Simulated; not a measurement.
A structure relaxed at PBE-D4/def2-SVPD, charge -2, singlet:

Cartesian coordinates in Å:
```
B 0.720 0.259 0.666
B 0.712 -1.268 0.084
B -1.929 -0.158 -0.498
B -0.960 0.305 -1.726
B -0.856 -0.652 0.759
B 0.646 0.065 -1.145
B -0.625 1.034 -0.103
B -0.631 -1.324 -0.997
C 1.670 0.920 1.664
C 2.449 1.450 2.476
H 3.115 1.925 3.180
H 1.467 -2.199 0.329
H -3.150 -0.195 -0.392
H -1.213 0.730 -2.847
H -1.320 -1.055 1.823
H 1.597 0.338 -1.874
H -0.831 2.211 0.178
H -0.859 -2.386 -1.576
```

**Question.** Give its formula, name or SMILES and point group.

**Answer.** [closo-1-(CCH)B8H7]2- (C2H8B8²⁻). Point group Cs (tolerance 0.1 Å).

**Question.** Summarise the bond lengths by kind (pairs closer than 1.2 times the sum of covalent radii, bridged metal pairs left out).

**Answer.** 18 × B–B 1.63 to 1.91 Å; 1 × C–C 1.24 Å; 1 × B–C 1.53 Å; 7 × B–H 1.22 to 1.23 Å; 1 × C–H 1.08 Å.

A multiply charged anion in the gas phase is held together partly by the finite basis. The highest occupied level of the charge -2 singlet lies above zero (up to 3.69 eV). The electron is either unbound and held by the finite basis, or the level is raised by self-interaction error.

The PBE-D4/def2-SVPD relaxation behind this (18 atoms in its input) needed 12 s on 4 threads of AMD EPYC 9R45. Launch command: `dft run in.yaml --threads 4 --pin off --events-out ev --progress --plain --max-ram 8704MiB`. The host was shared with other jobs. The program was a development build.
